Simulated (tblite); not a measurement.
Compound: C6H8F3P.
Geometry (GFN2-xTB, Å), atoms numbered from 1 in this order:
```xyz
18
C6H8F3P angstrom
F     -3.2337   -1.5570    0.2294
C     -2.4504   -0.5782   -0.2627
F     -3.2119    0.5239   -0.3134
F     -2.1927   -0.9189   -1.5358
C     -1.2046   -0.3712    0.5524
P     -0.3034    1.1659   -0.0608
C      1.0943    1.0371    1.1716
C      2.0432    0.0136    0.6271
C      1.8713   -0.3318   -0.6359
C      0.7465    0.3377   -1.3643
H     -1.5179   -0.2054    1.5857
H     -0.5800   -1.2651    0.4961
H      0.7225    0.7886    2.1680
H      1.5904    2.0101    1.2448
H      2.8278   -0.3664    1.2616
H      2.4961   -1.0328   -1.1658
H      0.1586   -0.3524   -1.9717
H      1.1351    1.1087   -2.0381
```

Computed with GFN2-xTB (tblite): harmonic, unscaled wavenumbers at the GFN2-xTB geometry, gas phase. The method is semi-empirical: single wavenumbers can be off by several per cent or more. One conformer, not necessarily the lowest.

Harmonic wavenumbers (cm⁻¹): 25.1, 67.8, 110.4, 125.1, 211.3, 232.2, 323.5, 347.2, 363.6, 474.1, 477.9, 485.0, 579.9, 639.2, 679.7, 721.7, 731.2, 775.9, 789.3, 830.3, 835.6, 877.4, 878.2, 979.0, 992.0, 1000.1, 1029.0, 1079.3, 1090.7, 1118.8, 1156.0, 1180.7, 1209.5, 1218.8, 1221.2, 1284.8, 1401.7, 1430.0, 1434.2, 1703.6, 2927.4, 2931.1, 2963.5, 2968.5, 2975.8, 2981.1, 3088.1, 3103.3.

A = 2329, B = 697.3, C = 668.4 MHz; mass 168.032 u (most abundant isotopes); point group C1, symmetry number 1.

**Question.** What is the zero-point energy?

**Answer.** ½Σν̃ = 28025 cm⁻¹ = 335.25 kJ/mol.

**Question.** What is S at 200 K and 1 bar for an ideal gas of classical rigid rotors and harmonic oscillators?

**Answer.** Translation 164.46, rotation 120.84, vibration 82.25: S = 367.6 J/(mol K).

**Question.** And Cp and H(200 K) − H(0)?

**Answer.** Cp = 119.58 J/(mol K), of which vibrations give 86.32 (their classical limit is 48 R = 399.1); H(200 K) − H(0) = 15.19 kJ/mol without the zero-point energy, 8.54 from vibrations.

**Question.** What must be added to the electronic energy to get the Gibbs energy at 200 K and 1 bar?

**Answer.** ZPE + [H(200 K) − H(0)] − T·S = 335.25 + 15.19 − 73.51 = 276.93 kJ/mol.

**Question.** Blend soft modes into free rotors: weight 1/[1 + (100 cm⁻¹/ν̃)⁴] for the oscillator and the rest for a rotor with moment μB/(μ + B), μ = h/(8π²ν), B = 10⁻⁴⁴ kg m². What vibrational entropy results?

**Answer.** 73.66 J/(mol K) in place of 82.25, which changes −T·S at 200 K by +1.72 kJ/mol.

**Question.** How do the functions run with temperature in this model?

**Answer.** 
```csv
T (K),S (J/(mol K)),Cp (J/(mol K)),H − H(0) (kJ/mol),G − H(0) (kJ/mol),ln q(vib)
150,336.6,96.7,9.79,-40.71,3.48
250,396.8,143.9,21.77,-77.44,6.05
298.15,424.2,167.3,29.27,-97.20,7.30
400,479.8,212.2,48.67,-143.27,9.99
600,578.8,275.0,97.90,-249.37,15.28
900,701.6,329.3,189.34,-442.13,22.75
```

q(vib) and H(0) count from the zero-point level.

Hindered rotation and anharmonicity are outside this model. Other conformers, if any are populated, would add a mixing term that is left out. The structure is chiral; the term R ln 2 for an equal mix with its mirror image is left out.

The GFN2-xTB harmonic vibrations run behind this (18 atoms in its input) needed 0.64 s of wall time on one thread of Arm Neoverse V2. The host was shared with other jobs, which can slow a run.
